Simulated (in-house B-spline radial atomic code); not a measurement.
## Removing one electron from Np47+

Closed shell [Kr] 4d10. Computed with a B-spline radial code for spherical atoms: Koopmans values of Dirac-Hartree-Fock plus a diagonal self-energy, in second order or with its direct term screened (direct RPA, with the hole-particle interaction, or full time-dependent Hartree-Fock), linearised in energy; no-pair Dirac-Coulomb Hamiltonian, finite nucleus. Shifts add to the Koopmans value (the ΔSCF shift is orbital relaxation alone); the final value takes TDHF screening with Breit and QED.

Command:
```bash
python run_mb.py task.json out
```
Settings (nuclear radius in fm, box in bohr, cutoff in hartree):
```
basis_form          2
Z                   93
core_configuration  [Kr] 4d10
rms_radius          5.74355
mass_number         237
speed_of_light      137.036
box_radius          2.643
lmax                7
intervals           56
virtual_cutoff      34596.0
```

Run time, properties included: 74 s on 1 thread of Arm Neoverse N1, on a shared host.

Energies in eV:

```csv
subshell,Koopmans,ΔSCF shift,second order,direct RPA,hole-particle,TDHF,Breit + QED,final
4d5/2,2678.72,-1.655,?,?,?,?,?,?
4d3/2,2737.57,-1.823,0.107,0.244,0.135,0.139,-2.513,2735.19
```

Task: What does the self-energy do to 4d5/2?

Result: It shifts the removal energy by 0.096 eV in second order, 0.267 with direct RPA, 0.156 with the hole-particle term and 0.161 with TDHF screening (quasi-particle weight 0.994); Breit and QED add -1.713 eV. The final value is 2677.17 eV, against 2675 ± 4 eV (NIST, tabulated theory).
